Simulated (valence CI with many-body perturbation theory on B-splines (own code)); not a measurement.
**Hs LXVII: what each term of the Hamiltonian does**

Calculated by configuration interaction combined with many-body perturbation theory (CI+MBPT): six valence electrons over a frozen Dirac-Fock core [Kr], radial functions for each j: 7 s, 7 p, 8 d, 6 f, 4 g, 1 h, with the one-electron correlation potential Σ1 (screened to all orders), the two-electron term Σ2, the three-electron term Σ3, Breit, model QED; selected single and double excitations, second order for the rest, scaled by the run's own slope (own B-spline code, finite nucleus).

No measured spectrum was set against this ion. As an estimate, large intervals hold to a few tenths of a per cent, small ones and those within an open d or f shell to about a per cent. Among the levels kept, up to 480 cm⁻¹ of a level comes from second order outside the variational space, and about a tenth of that is noise between levels of different J, which matters for small intervals. The list stops below the first excitations out of the core. Only levels of the ground parity were solved; by the run's estimate the other parity begins above the list, which can be wrong where configurations are misplaced.

Each rung adds one term. CI alone is the Dirac-Coulomb CI over the frozen core; QED comes last and gives the full result, which names the levels. Energies are above (4d3/2^4 4d5/2^2) J=4 on the same rung, in eV.

Levels are named by their leading jj configuration (3d3/2^4 stands for four electrons in 3d with j = 3/2), which in mixed levels can hold well under half, so a name can repeat and another be missing. Letters in brackets count levels of one name in rising energy.

| Level | CI alone |
| --- | --- |
| (4d3/2^4 4d5/2^2) J=2 | 5.09 |
| (4d3/2^4 4d5/2^2) J=0 | 18.11 |
| (4d3/2^3 4d5/2^3) J=3 [a] | 124.79 |
| (4d3/2^3 4d5/2^3) J=4 [a] | 125.33 |
| (4d3/2^3 4d5/2^3) J=1 [a] | 127.83 |
| (4d3/2^3 4d5/2^3) J=5 | 131.65 |
| (4d3/2^3 4d5/2^3) J=6 | 132.47 |
| (4d3/2^3 4d5/2^3) J=2 [a] | 135.64 |
| (4d3/2^3 4d5/2^3) J=3 [b] | 137.02 |
| (4d3/2^3 4d5/2^3) J=0 | 141.86 |
| (4d3/2^3 4d5/2^3) J=1 [b] | 145.86 |
| (4d3/2^3 4d5/2^3) J=4 [b] | 146.90 |
| (4d3/2^3 4d5/2^3) J=3 [c] | 147.23 |
| (4d3/2^3 4d5/2^3) J=2 [b] | 147.38 |

Problem. What do these energies become with core correlation, Breit and QED?

Solution. (4d3/2^4 4d5/2^2) J=2 5.25 (+0.163); (4d3/2^4 4d5/2^2) J=0 18.74 (+0.633); (4d3/2^3 4d5/2^3) J=3 [a] 124.35 (-0.439); (4d3/2^3 4d5/2^3) J=4 [a] 124.57 (-0.760); (4d3/2^3 4d5/2^3) J=1 [a] 127.66 (-0.170); (4d3/2^3 4d5/2^3) J=5 130.10 (-1.544); (4d3/2^3 4d5/2^3) J=6 130.46 (-2.007); (4d3/2^3 4d5/2^3) J=2 [a] 134.70 (-0.941); (4d3/2^3 4d5/2^3) J=3 [b] 135.89 (-1.130); (4d3/2^3 4d5/2^3) J=0 140.74 (-1.116); (4d3/2^3 4d5/2^3) J=1 [b] 145.10 (-0.762); (4d3/2^3 4d5/2^3) J=4 [b] 145.47 (-1.431); (4d3/2^3 4d5/2^3) J=3 [c] 146.01 (-1.222); (4d3/2^3 4d5/2^3) J=2 [b] 146.36 (-1.025).

Problem. How does the ionisation energy move along the ladder, and which term matters most?

Solution. CI alone 4701.1, + Σ1 4704.0, + Σ2 4709.0, + Σ3 4708.8, + Breit 4705.7, + QED 4705.7 eV. The largest step is Σ2, 4.9 eV. NIST lists 4700 ± 40 eV (theoretical).

Cost: the run behind this took 15 min of wall time on one thread of Intel Xeon at 2.3 GHz. The host was shared with other jobs, which can slow a run.
